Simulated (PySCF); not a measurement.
# C₆ coefficients of unlike pairs at UHF

Calculated with PySCF 2.14 from the dipole response of each species, C₆(A,B) = (3/π) ∫ α_A(iu) α_B(iu) du, in atomic units, from isotropic polarisabilities. For ions this is the dispersion term alone; charge-induced terms of lower order in 1/R come first.

```tsv
species	configuration	basis	relativity	α (bohr³)	C₆ (like pair)
S³⁺	[Ne] 3s2 3p1 (2P)	aug-cc-pV(D+d)Z (5s4p3d)	none	5.548	14.88
At⁻	[Rn] (1S)	aug-cc-pwCVTZ-DK3 with one added diffuse shell each of s, d, f type (12s10p9d6f1g)	spin-free X2C	76.22	1177
Tl⁺	[Xe] 4f14 5d10 6s2 (1S)	aug-cc-pVQZ-PP with ECP60MDF (7s7p5d3f2g)	core potential	24.05	192.0
Se	[Ar] 3d10 4s2 4p4 (3P)	dyall-av2z (16s12p8d)	none	23.93	200.4
```

Problem. Estimate C₆ for Se with At⁻.

Solution. The integral gives 475.0. The combination rule 2 C_A C_B / (C_A α_B/α_A + C_B α_A/α_B) gives 468.0 and the geometric mean 485.6.

No spin-orbit coupling is included.

The other pairs:

```json
{"pair": "Se, Tl⁺", "C₆": "194.8"}
{"pair": "Se, S³⁺", "C₆": "53.95"}
{"pair": "At⁻, S³⁺", "C₆": "124.9"}
{"pair": "Tl⁺, At⁻", "C₆": "463.6"}
{"pair": "Tl⁺, S³⁺", "C₆": "52.94"}
```
